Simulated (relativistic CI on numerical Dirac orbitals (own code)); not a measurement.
**Line list: Electric-dipole lines, Md XLIII**

Computed by Dirac-Coulomb-Breit CI, separate exchange-only KLI orbitals for each configuration, model QED, unscaled Slater integrals (own radial code, finite nucleus).

Configurations in the expansion (outside the closed core [Ar] 3d10): 4s2 4p6 4d10 4f13, 4s2 4p6 4d9 4f14, 4s2 4p6 4d10 4f12 5s, 4s2 4p6 4d10 4f11 5s2, 4s2 4p6 4d10 4f12 5p, 4s2 4p5 4d10 4f14, 4s2 4p6 4d10 4f11 5s 5p, 4s2 4p6 4d10 4f12 5d, 4s2 4p6 4d10 4f11 5p2, 4s2 4p6 4d9 4f13 5s, 4s2 4p6 4d9 4f12 5s2, 4s 4p6 4d10 4f14, 4s2 4p6 4d10 4f12 5f, 4s2 4p6 4d8 4f14 5s, 4s2 4p6 4d9 4f13 5p, 4s2 4p6 4d10 4f12 6s. Levels of other configurations are missing.

```
λ vac (Å)                               Lower                               Upper   A (s⁻¹)  log gf  S velocity/length
   17.870       4s2 4p6 4d10 4f13 2F°_7/2 [1]   4s2 4p6 4d10 4f12 5d 2F_7/2 [200]  4.27e+12    0.21               0.89
   17.894       4s2 4p6 4d10 4f13 2F°_7/2 [1]   4s2 4p6 4d10 4f12 5d 2G_9/2 [199]  3.49e+12    0.22               0.91
   25.536       4s2 4p6 4d10 4f13 2F°_5/2 [2]        4s2 4p6 4d9 4f14 2D_3/2 [52]  5.47e+12    0.33               0.94
   28.703       4s2 4p6 4d10 4f13 2F°_7/2 [1]        4s2 4p6 4d9 4f14 2D_5/2 [50]  3.75e+12    0.44               0.93
   44.160  4s2 4p6 4d10 4f12 5p 4I°_11/2 [33]  4s2 4p6 4d10 4f12 5d 4K_13/2 [158]  2.05e+12    0.92               1.02
   44.215  4s2 4p6 4d10 4f12 5p 2I°_13/2 [28]  4s2 4p6 4d10 4f12 5d 2K_15/2 [137]  2.07e+12    0.99               1.02
   52.253    4s2 4p6 4d10 4f12 5s 4H_13/2 [3]  4s2 4p6 4d10 4f12 5p 4H°_13/2 [57]  7.28e+11    0.62               0.97
   52.345     4s2 4p6 4d10 4f12 5s 4F_9/2 [5]  4s2 4p6 4d10 4f12 5p 4G°_11/2 [60]  6.80e+11    0.53               1.04
   52.373     4s2 4p6 4d10 4f12 5s 2D_5/2 [7]   4s2 4p6 4d10 4f12 5p 2F°_7/2 [63]  1.05e+12    0.54               1.01
   52.664    4s2 4p6 4d10 4f12 5s 2H_11/2 [4]  4s2 4p6 4d10 4f12 5p 4H°_13/2 [57]  4.36e+11    0.40               1.05
   52.777     4s2 4p6 4d10 4f12 5s 4F_9/2 [5]   4s2 4p6 4d10 4f12 5p 2G°_9/2 [56]  6.14e+11    0.41               0.97
   52.856     4s2 4p6 4d10 4f12 5s 2F_7/2 [6]   4s2 4p6 4d10 4f12 5p 2F°_5/2 [59]  1.04e+12    0.42               0.92
   52.864    4s2 4p6 4d10 4f12 5s 2G_9/2 [13]  4s2 4p6 4d10 4f12 5p 2I°_11/2 [72]  9.29e+11    0.67               1.05
   53.012    4s2 4p6 4d10 4f12 5s 2H_9/2 [23]  4s2 4p6 4d10 4f12 5p 2I°_11/2 [91]  1.14e+12    0.76               1.06
   53.035    4s2 4p6 4d10 4f12 5s 4H_13/2 [3]  4s2 4p6 4d10 4f12 5p 4I°_15/2 [53]  1.14e+12    0.89               1.07
   53.061   4s2 4p6 4d10 4f12 5s 4H_11/2 [11]  4s2 4p6 4d10 4f12 5p 4I°_13/2 [66]  1.14e+12    0.83               1.06
   53.152    4s2 4p6 4d10 4f12 5s 2H_11/2 [4]  4s2 4p6 4d10 4f12 5p 4G°_11/2 [55]  4.77e+11    0.38               0.97
   53.223    4s2 4p6 4d10 4f12 5s 2H_11/2 [4]   4s2 4p6 4d10 4f12 5p 2G°_9/2 [54]  9.91e+11    0.62               0.90
   53.223     4s2 4p6 4d10 4f12 5s 4F_9/2 [5]  4s2 4p6 4d10 4f12 5p 4G°_11/2 [55]  4.77e+11    0.39               1.04
   53.312   4s2 4p6 4d10 4f12 5s 2I_13/2 [18]  4s2 4p6 4d10 4f12 5p 2K°_15/2 [80]  1.13e+12    0.89               1.08
```

Terms are leading LS components. Brackets give the number of a level in order of energy, since labels repeat. The list gives strong lines, with weight on those to low levels, among the lowest 200 of 1749 levels, so that lines to higher ones, which can be the strongest, are missing. Levels whose partners in the same complex of configurations lie outside the list can be far off, and so can their lines. Rates are taken at the computed energies, electric ones in the length gauge. A velocity-to-length ratio far from 1 marks an uncertain rate.

At this charge energies of transitions that change n are usually good to better than 1 %, and those within a shell (Δn = 0) to a few per cent.

Problem. From the table, what is the radiative lifetime of 4s2 4p6 4d10 4f12 5p 4H°_13/2?

Solution. The listed rates from this level add up to about 1.16e+12 s⁻¹, 100 % of its decay; with all channels τ = 8.57e-13 s.

LS names give the leading component of a level, which can be under half, so a name can repeat, a term be missing and a line seem to break the LS rules.

Cost: the calculation behind this took 1.2 s of wall time on one thread (processor not recorded).
